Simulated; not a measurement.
The numbers below are computed, except where a source is named.
All-electron atom: Es75+ in [Ar] 3d6 (the NIST ground configuration). Code: a radial shooting solver on a logarithmic mesh with Libxc functionals. Model: scalar-relativistic Kohn-Sham, LDA (Slater exchange, Perdew-Wang correlation), spin-unpolarised, spherical densities, finite nucleus; Fermi nuclear charge, rms radius 5.85 fm (estimated from 0.836 A^(1/3) + 0.57 fm).

Normalised radial functions P(r) = r R(r), r in bohr:

| r | 2p | 4s | 4p |
|---|---|---|---|
| 0.001151 | 0.0653 | 0.4781 | 0.0233 |
| 0.001463 | 0.0951 | 0.5418 | 0.0340 |
| 0.001845 | 0.1365 | 0.6042 | 0.0487 |
| 0.002327 | 0.1955 | 0.6632 | 0.0697 |
| 0.002958 | 0.2825 | 0.7145 | 0.1006 |
| 0.003731 | 0.4014 | 0.7458 | 0.1426 |
| 0.004705 | 0.5664 | 0.7476 | 0.2005 |
| 0.005934 | 0.7920 | 0.7055 | 0.2789 |
| 0.007543 | 1.1056 | 0.5987 | 0.3863 |
| 0.009513 | 1.5005 | 0.4187 | 0.5183 |
| 0.012 | 1.9920 | 0.1549 | 0.6760 |
| 0.01513 | 2.5697 | -0.1848 | 0.8482 |
| 0.01923 | 3.2163 | -0.5774 | 1.0126 |
| 0.02426 | 3.8075 | -0.9181 | 1.1080 |
| 0.03059 | 4.2437 | -1.1010 | 1.0687 |
| 0.03858 | 4.3832 | -0.9897 | 0.8145 |
| 0.04904 | 4.0966 | -0.4700 | 0.2738 |
| 0.06185 | 3.3932 | 0.3597 | -0.4645 |
| 0.07799 | 2.4143 | 1.2051 | -1.1918 |
| 0.09915 | 1.3888 | 1.5600 | -1.5238 |
| 0.125 | 0.6378 | 0.9674 | -1.0615 |
| 0.1577 | 0.2168 | -0.4487 | 0.1786 |
| 0.1989 | 0.0505 | -1.9029 | 1.6105 |
| 0.2528 | 0.0068 | -2.4401 | 2.3529 |
| 0.3188 | 0.0005 | -1.8313 | 1.9659 |
| 0.4021 | 0.0000 | -0.8553 | 1.0327 |
| 0.5071 | 0.0000 | -0.2361 | 0.3271 |
| 0.6446 | 0.0000 | -0.0323 | 0.0530 |
| 0.8129 | 0.0000 | -0.0022 | 0.0043 |

2p: eigenvalue -27377 eV, 0 radial nodes, <r> = 0.0485 bohr, 90 % of the charge inside 0.0794 bohr. 4s (empty): eigenvalue -6231.6 eV, 3 radial nodes at r = 0.0134, 0.0563, 0.148 bohr, <r> = 0.247 bohr, 90 % of the charge inside 0.349 bohr. 4p (empty): eigenvalue -5673.4 eV, 2 radial nodes at r = 0.0537, 0.153 bohr, <r> = 0.258 bohr, 90 % of the charge inside 0.368 bohr.

The calculation behind this needed 0.09 s of wall time on one thread (processor not recorded).
